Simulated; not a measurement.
Values are calculated unless marked as measured or tabulated.
Species: Am85+. Configuration: [Ne] (the NIST ground configuration). Code: a radial shooting solver on a logarithmic mesh with Libxc functionals. Model: non-relativistic Kohn-Sham, TPSS, spin-polarised, spherical densities, point nucleus; meta-GGA in the generalised Kohn-Sham scheme; relativity is left out, which matters for an element this heavy.

Unscreened Slater integrals over Kohn-Sham orbitals (hartree). They are taken over the spin-up orbitals. Empty in this configuration: 3s.

\begin{tabular}{lr}
integral & value \\ \hline
F0(2p,2p) & 16.483 \\
F2(2p,2p) & 7.9364 \\
F0(2p,2s) & 14.808 \\
G1(2p,2s) & 8.1660 \\
F0(2p,1s) & 22.154 \\
G1(2p,1s) & 4.4365 \\
F0(2p,3s) & 7.7699 \\
G1(2p,3s) & 0.83470 \\
F0(2s,2s) & 13.786 \\
F0(2s,1s) & 19.260 \\
G0(2s,1s) & 1.9522 \\
F0(2s,3s) & 7.5512 \\
G0(2s,3s) & 0.66005 \\
F0(1s,1s) & 59.003 \\
F0(1s,3s) & 8.8907 \\
G0(1s,3s) & 0.49044 \\
F0(3s,3s) & 5.9437 \\
\end{tabular}

Timing: the run behind this needed 0.07 s of wall time on one thread (processor not recorded).
